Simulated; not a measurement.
Reaction (redistribution): `[NH]=[V]([NH2])([OH])[F]` + `C[CH2][Zn][F]` → `[CH3][V](=[NH])([OH])[F]` + `N[CH2][Zn][F]`

Calculated with an electronic-structure code (gas phase, PBE0-D4/def2-TZVP geometries, no zero-point term in ΔE). CCSD(T)/CBS adds triple-zeta CCSD(T) − MP2 to the extrapolated MP2 energy (def2 sets, frozen cores). DFT in def2-TZVPP. For V outer-core shells are correlated without core-valence functions, which leaves a few kJ/mol of doubt a bond. Scalar relativity is left out up to krypton. Each species was taken in one conformer, which may not be the lowest.

`[NH]=[V]([NH2])([OH])[F]`:

```xyz
9

N    -0.936   -0.096   -1.221
V     0.326   -0.235   -0.238
N    -0.411   -0.302    1.422
O     1.398    1.165   -0.382
F     1.245   -1.688   -0.563
H    -1.627   -0.197   -1.952
H     0.178   -0.270    2.244
H    -1.390   -0.283    1.653
H     1.217    1.906   -0.964
```

`C[CH2][Zn][F]`:

```xyz
9

C    -0.517    0.261   -0.997
C    -0.244   -0.517    0.287
Zn    1.188    0.172    1.378
F     2.493    0.798    2.374
H     0.353    0.280   -1.658
H    -1.341   -0.188   -1.562
H    -0.793    1.299   -0.798
H    -1.139   -0.546    0.916
H    -0.001   -1.559    0.060
```

`[CH3][V](=[NH])([OH])[F]`:

```xyz
10

C    -1.250    0.327   -0.427
V     0.487   -0.398    0.268
N     1.433   -0.350   -1.025
O     1.097    0.787    1.435
F     0.163   -1.999    0.870
H    -1.113    1.320   -0.855
H    -1.622   -0.359   -1.190
H    -1.945    0.364    0.419
H     2.074   -0.472   -1.797
H     0.675    0.779    2.303
```

`N[CH2][Zn][F]`:

```xyz
8

N     0.174   -0.703    1.032
C    -0.078   -0.390   -0.371
Zn    0.210    1.493   -0.721
F     0.477    3.200   -1.033
H    -0.522   -0.285    1.634
H     0.133   -1.704    1.191
H     0.667   -0.909   -0.983
H    -1.061   -0.702   -0.750
```

```json
{"level": "r2SCAN", "ΔE (kJ/mol)": "148.0"}
{"level": "MP2/def2-TZVPP", "ΔE (kJ/mol)": "164.4"}
{"level": "CCSD(T)/def2-TZVPP", "ΔE (kJ/mol)": "141.8"}
{"level": "CCSD/CBS(def2)", "ΔE (kJ/mol)": "131.2"}
```

Q: What does CCSD(T)/CBS give? (Best estimate.)

A: the program gave: +141.7 kJ/mol. The listed levels differ from it by 6.3, 22.7, 0.1, -10.5 kJ/mol.

Largest T1 diagnostic among the species: 0.031, so the coupled-cluster value is less sure than usual.

In def2-TZVPP, CCSD(T) changes the Hartree–Fock value by +18.6 kJ/mol (the triples alone add +10.5 kJ/mol) and MP2 by +41.2 kJ/mol. From PBE to PBE0 (25 % exact exchange), in def2-TZVPP and without D4, ΔE moves by −4.5 kJ/mol.

Wall times of runs on species here (8 to 10 atoms): PBE0-D4/def2-TZVPP single point (4 runs), 2.3 to 3.6 s each; PBE0-D4/def2-TZVP relaxation (4 runs), 16 to 27 s each; PBE0-D4/def2-TZVP vibrational analysis (3 runs), 99 s to 2.4 min each; CCSD(T)/def2-TZVPP single point (2 runs), 2.8 to 4.8 min each. They ran on 4 threads of Arm Neoverse V1 or Intel Xeon Platinum 8581C (where recorded). Some hosts were shared, and the program was a development build.
